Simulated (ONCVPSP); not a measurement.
## nobelium (No): ONCV pseudisation with PBEsol, scalar-relativistic reference atom.

- Element: nobelium
- Generator: ONCVPSP 4.0.1
- Type: optimised norm-conserving Vanderbilt (ONCV)
- Functional: PBEsol
- Relativity: scalar-relativistic
- Frozen core: [Xe] 4f14 5d10 6s2
- Valence charge: 22
- Reference configuration: 5f13 6p6 6d1 7s2
- Partial waves: 7s: rc 3.00 bohr, ncon 4, nbas 8, qcut 2.3 1/bohr, 2 projectors, debl 3.7 Ha; 6p: rc 2.15 bohr, ncon 3, nbas 7, qcut 6.2 1/bohr, 2 projectors, debl 1.4 Ha; 6d: rc 2.45 bohr, ncon 4, nbas 9, qcut 4.4 1/bohr, 2 projectors, debl 1.5 Ha; 5f: rc 0.85 bohr, ncon 4, nbas 8, qcut 14.8 1/bohr, 2 projectors, debl 3.6 Ha
- Local potential: polynomial inside 0.65 bohr (lpopt 4, dvloc0 0 Ha)
- Core correction: none

Calculated quality:

| Item | Value |
| --- | --- |
| Cutoffs needed | 103 Ha and 248 Ha (the cutoffs (Ha) at which the residual kinetic energy of the hardest occupied pseudo-wave falls to 1 and 0.1 mHa per electron) |
| Ghost test | ghosts flagged at negative energy: s at -650.3 eV, s at -113.0 eV, p at -388.5 eV, d at -142.6 eV; GHOST(+) flagged for s at 106.4 eV; a true bound ghost makes a file unfit for plane-wave use |
| Configuration tests | 1 of 4 tests not solved or not reliable |

Generation and tests took about 11 s on one core of a shared server CPU.
